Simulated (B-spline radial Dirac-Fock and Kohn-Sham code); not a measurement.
## Cf¹⁶⁺: scattering cross sections and density moments

System: the Cf¹⁶⁺ ion, configuration [Xe] 4f14 5d10 5f2 6s2.

The run's input, task.json:

```json
{"items": [{
  "Z": 98,
  "q": 16,
  "cfg": [[1, 0, 2], [2, 0, 2], [2, 1, 6], [3, 0, 2], [3, 1, 6], [3, 2, 10], [4, 0, 2], [4, 1, 6], [4, 2, 10], [4, 3, 14], [5, 0, 2], [5, 1, 6], [5, 2, 10], [5, 3, 2], [6, 0, 2]],
  "A": 251,
  "rrms": 5.8435,
  "do": ["scatter"],
  "s": [0.0, 0.05, 0.1, 0.15, 0.2, 0.25, 0.3, 0.35, 0.4, 0.45, 0.5, 0.6, 0.7, 0.8, 0.9, 1.0, 1.1, 1.2, 1.4, 1.6, 1.8, 2.0, 2.5, 3.0, 3.5, 4.0, 5.0, 6.0],
  "pz": [0, 0.1, 0.14, 0.2, 0.27, 0.38, 0.54, 0.75, 1.0, 1.5, 2.1, 2.9, 4.0, 5.6, 7.9, 11.0, 15.0, 22.0, 30.0, 42.0, 59.0],
  "hv_scatter": [2000, 5000, 10000, 20000, 30000, 50000, 100000, 500000]
}]}
```

Launch: `python xray_run.py task.json out`

The computed values come from a radial atomic solver: Dirac-Fock orbitals of the configuration average with a finite nucleus.

| Item | Value |
| --- | --- |
| Sum of ⟨r⟩ | 29.26 bohr |
| Sum of ⟨r²⟩ | 18.21 bohr² |
| Sum of ⟨1/r⟩ | 873.23 per bohr |
| Langevin diamagnetic susceptibility | -14.4 × 10⁻⁶ cm³/mol |
| Lamb shielding (α²/3)Σ⟨1/r⟩ | 15500 ppm |

Coherent scattering is the Thomson cross section weighted by f₀², without anomalous dispersion; incoherent scattering is Klein-Nishina weighted by S. The Lamb formula is the non-relativistic shielding expression. Electron correlation is left out.

```
hν (keV)  coherent (b)  incoherent (b)  incoherent per electron (b)
       2          4292           1.024                       0.0125
       5          3566           4.464                       0.0544
      10          2365           10.09                        0.123
      20          1204           18.44                        0.225
      30         718.6           23.38                        0.285
      50         351.7           28.78                        0.351
     100         116.7           31.90                        0.389
     500         6.661           22.84                        0.278
```

Incoherent scattering overtakes coherent scattering between 100 and 500 keV.
